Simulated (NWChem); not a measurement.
Species: AlH4SF; SMILES of its parts S.[F][AlH2]

```xyz
7

Al    -0.6578    -0.9221     0.0000
H     -1.4094    -0.8805     1.4003
H     -1.4094    -0.8805    -1.4003
F      0.8751    -1.5992     0.0000
S      0.0917     1.5708     0.0000
H      1.0136     1.5036     0.9831
H      1.0136     1.5036    -0.9831
```
Atoms are numbered in this order, from 1.

Program: NWChem. Structure relaxed at the B3LYP/6-31G* (spherical d) level. Ions are spin-unrestricted doublets at the neutral geometry; other ion states weren't tried.

Question: Predict the results for BHandHLYP/def2-SVPD. Quantities: −ε(HOMO) (eV).

Answer: 
```yaml
"−ε(HOMO) (eV)": 9.33
```
